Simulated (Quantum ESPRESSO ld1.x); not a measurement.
All-electron atom: Rn+ in [Xe] 4f14 5d8 6s2 6p5 7p2 (not the ground configuration).

Calculated with ld1.x of Quantum ESPRESSO 7.5: scalar-relativistic Kohn-Sham, LDA (Slater exchange, VWN5 correlation), spin-polarised, spherical densities, point nucleus; open shells are filled with parallel spins first.

Energy parts (eV):
part                      energy
total                  -640543.6
kinetic                 734984.4
electron-nucleus      -1605272.2
Hartree                 240789.3
exchange-correlation    -11045.2

Orbitals (lengths in bohr, moments of r in powers of bohr):
orbital  occ.  eigenvalue (eV)      <r>
1s up       1         -98612.6  0.01504
1s down     1         -98612.5  0.01504
2s up       1         -17987.6  0.06325
2s down     1         -17987.3  0.06325
2p up       3         -15257.6  0.05801
2p down     3         -15257.3  0.05801
3s up       1         -4437.60   0.1632
3s down     1         -4437.40   0.1632
3p up       3         -3666.09   0.1660
3p down     3         -3665.89   0.1660
3d up       5         -2927.60   0.1506
3d down     5         -2927.33   0.1506
4s up       1         -1083.55   0.3567
4s down     1         -1083.19   0.3567
4p up       3         -830.942   0.3819
4p down     3         -830.582   0.3818
4d up       5         -553.940   0.3988
4d down     5         -553.525   0.3987
4f up       7         -251.765   0.4067
4f down     7         -251.296   0.4063
5s up       1         -235.422   0.7641
5s down     1         -233.830   0.7632
5p up       3         -160.585   0.8612
5p down     3         -158.810   0.8604
5d up       5         -77.1123    1.041
5d down     3         -75.2616    1.041
6s up       1         -45.2139    1.706
6s down     1         -43.8746    1.714
6p up       3         -27.2505    2.072
6p down     2         -26.1369    2.083
7p up       2          -6.8611    5.045
7p down     0          -5.8691    5.230

The highest occupied level is 7p up at -6.861 eV. Summed over all electrons, <r^2> = 109.7 bohr^2, which gives a Langevin (diamagnetic) susceptibility term of -86.9 x 10^-6 cm^3/mol. The density falls to 0.001 e/bohr^3 at r = 5.80 bohr.

Run on one thread of a shared host, so times are rough (Intel(R) Xeon(R) Processor @ 2.60GHz): 0.95 s of CPU time, 0.98 s wall, 27 iterations on 2133 mesh points.
